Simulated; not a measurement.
Cf5+, 93 electrons, occupied as [Rn] 5f7.

All-electron calculation, Dirac Kohn-Sham, PBE, spin-unpolarised, spherical densities, finite nucleus; open shells are shared between the two j in proportion to 2j + 1; Fermi nuclear charge, rms radius 5.84 fm (estimated from 0.836 A^(1/3) + 0.57 fm). Program: a radial shooting solver on a logarithmic mesh with Libxc functionals.

Energy parts (eV):
| part | energy |
|---|---|
| total | -899889.90 |
| kinetic | 1142277.02 |
| electron-nucleus | -2354091.35 |
| Hartree | 326531.62 |
| exchange-correlation | -14607.20 |

Orbitals (lengths in bohr, moments of r in powers of bohr; <r^-3> diverges for s and p1/2; r(90%) holds 90 % of the orbital's charge):
\begin{tabular}{lrrrrrr}
orbital & occ. & eigenvalue (eV) & r(90%) & <r^-3> & <r> & <r^4> \\ \hline
1s1/2 & 2 & -135172.7 & 0.0231 & - & 0.01240 & 1.392e-07 \\
2s1/2 & 2 & -25925.17 & 0.0814 & - & 0.05117 & 0.00001824 \\
2p1/2 & 2 & -25091.78 & 0.0700 & - & 0.04100 & 0.00001018 \\
2p3/2 & 4 & -19826.20 & 0.0848 & 44570 & 0.05209 & 0.00002157 \\
3s1/2 & 2 & -6724.186 & 0.198 & - & 0.1336 & 0.0006474 \\
3p1/2 & 2 & -6335.528 & 0.190 & - & 0.1250 & 0.0005409 \\
3p3/2 & 4 & -5102.285 & 0.217 & 11370 & 0.1448 & 0.0009324 \\
3d3/2 & 4 & -4487.049 & 0.193 & 2036 & 0.1244 & 0.0005801 \\
3d5/2 & 6 & -4246.455 & 0.201 & 1506 & 0.1301 & 0.0006749 \\
4s1/2 & 2 & -1823.311 & 0.414 & - & 0.2887 & 0.01272 \\
4p1/2 & 2 & -1643.059 & 0.414 & - & 0.2858 & 0.01271 \\
4p3/2 & 4 & -1311.322 & 0.467 & 3108 & 0.3239 & 0.02064 \\
4d3/2 & 4 & -1025.297 & 0.471 & 529.8 & 0.3182 & 0.02085 \\
4d5/2 & 6 & -965.7448 & 0.486 & 380.4 & 0.3292 & 0.02372 \\
4f5/2 & 6 & -589.0359 & 0.482 & 97.65 & 0.3131 & 0.02270 \\
4f7/2 & 8 & -572.7086 & 0.489 & 90.58 & 0.3184 & 0.02413 \\
5s1/2 & 2 & -466.0229 & 0.831 & - & 0.5894 & 0.2107 \\
5p1/2 & 2 & -392.3219 & 0.863 & - & 0.6079 & 0.2443 \\
5p3/2 & 4 & -307.6201 & 0.976 & 790.9 & 0.6871 & 0.3986 \\
5d3/2 & 4 & -199.0270 & 1.09 & 115.6 & 0.7520 & 0.6126 \\
5d5/2 & 6 & -186.2786 & 1.13 & 81.72 & 0.7786 & 0.7045 \\
6s1/2 & 2 & -115.6771 & 1.77 & - & 1.255 & 4.321 \\
6p1/2 & 2 & -92.3613 & 1.94 & - & 1.368 & 6.234 \\
6p3/2 & 4 & -76.4625 & 2.22 & 144.6 & 1.565 & 10.60 \\
5f5/2 & 3 & -66.9720 & 1.60 & 12.27 & 1.035 & 2.844 \\
5f7/2 & 4 & -65.0064 & 1.63 & 11.18 & 1.057 & 3.102 \\
\end{tabular}

The highest occupied level is 5f7/2 at -65.006 eV. Summed over all electrons, <r^2> = 42.16 bohr^2, which gives a Langevin (diamagnetic) susceptibility term of -33.4 x 10^-6 cm^3/mol. The density falls to 0.001 e/bohr^3 at r = 3.11 bohr.

The run behind this took 0.27 s of wall time on one thread (processor not recorded).
